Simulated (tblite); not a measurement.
C4H5N2O (doublet state).
Geometry (GFN2-xTB, Å), atoms numbered from 1 in this order:
```
atom  x, y, z in Å
O1     2.6977   -0.5060   -0.0860
C2     1.7491    0.4563   -0.0620
C3     0.4117    0.1257   -0.0389
N4    -0.0412   -1.1441   -0.0388
C5    -1.3800   -1.0582   -0.0139
C6    -1.7909    0.2526    0.0022
N7    -0.6508    1.0075   -0.0135
H8     2.2320   -1.3578   -0.0824
H9     2.1245    1.4643   -0.0634
H10   -1.9883   -1.9409   -0.0094
H11   -2.7675    0.6894    0.0227
H12   -0.5952    2.0105   -0.0103
```

Calculated harmonic vibrations of the isolated species, GFN2-xTB (tblite), most abundant isotopes, no scaling. This tight-binding method is rough: wavenumbers can miss measured ones by several per cent, in bad cases by 10 to 20. One conformer, not necessarily the lowest. Open shells enter through the occupations alone, without spin polarisation, and single modes of such species can be off by tens of per cent.

Harmonic wavenumbers (cm⁻¹): 172.7, 174.2, 286.3, 459.5, 483.4, 542.3, 575.9, 646.3, 676.5, 719.4, 727.4, 838.7, 876.7, 964.4, 1074.0, 1108.1, 1113.3, 1139.0, 1226.3, 1274.2, 1310.8, 1343.9, 1387.0, 1451.9, 1571.3, 3128.5, 3164.9, 3182.4, 3423.1, 3495.6.

A = 7856, B = 2106, C = 1660 MHz; mass 97.040 u (most abundant isotopes); point group Cs, symmetry number 1; spin multiplicity 2.

Problem. What is the zero-point energy?

Solution. ½Σν̃ = 19269 cm⁻¹ = 230.51 kJ/mol.

Problem. What is S at 273.15 K and 1 bar for an ideal gas of classical rigid rotors and harmonic oscillators?

Solution. Translation 164.09, rotation 111.30, vibration 39.75, spin (R ln 2) 5.76: S = 320.9 J/(mol K).

Problem. And Cp and H(273.15 K) − H(0)?

Solution. Cp = 97.41 J/(mol K), of which vibrations give 64.15 (their classical limit is 30 R = 249.4); H(273.15 K) − H(0) = 16.05 kJ/mol without the zero-point energy, 6.97 from vibrations.

Problem. Which modes carry the vibrational entropy at 273.15 K?

Solution. 172.7 cm⁻¹: 9.38; 174.2 cm⁻¹: 9.32; 286.3 cm⁻¹: 5.64; 459.5 cm⁻¹: 2.74; 483.4 cm⁻¹: 2.48; 542.3 cm⁻¹: 1.94 J/(mol K); the other 24 give 8.25 together.

Problem. How do the functions run with temperature in this model?

Solution. 
```tsv
T (K)	S (J/(mol K))	Cp (J/(mol K))	H − H(0) (kJ/mol)	G − H(0) (kJ/mol)	ln q(vib)
100	253.8	47.2	3.77	-21.61	0.19
200	294.3	74.3	9.78	-49.09	0.95
300	330.4	105.8	18.78	-80.35	2.02
500	397.6	158.1	45.53	-153.27	4.63
800	482.7	202.5	100.37	-285.79	8.85
1000	529.9	220.2	142.75	-387.16	11.56
```

q(vib) and H(0) count from the zero-point level.

Problem. What must be added to the electronic energy to get the Gibbs energy at 273.15 K and 1 bar?

Solution. ZPE + [H(273.15 K) − H(0)] − T·S = 230.51 + 16.05 − 87.65 = 158.91 kJ/mol.

Hindered rotation and anharmonicity are outside this model. Other conformers, if any are populated, would add a mixing term that is left out.

The run took 0.19 s on one thread of an Arm Neoverse V2, no GPU, on a shared host. This covers the Hessian and the dipole derivatives.
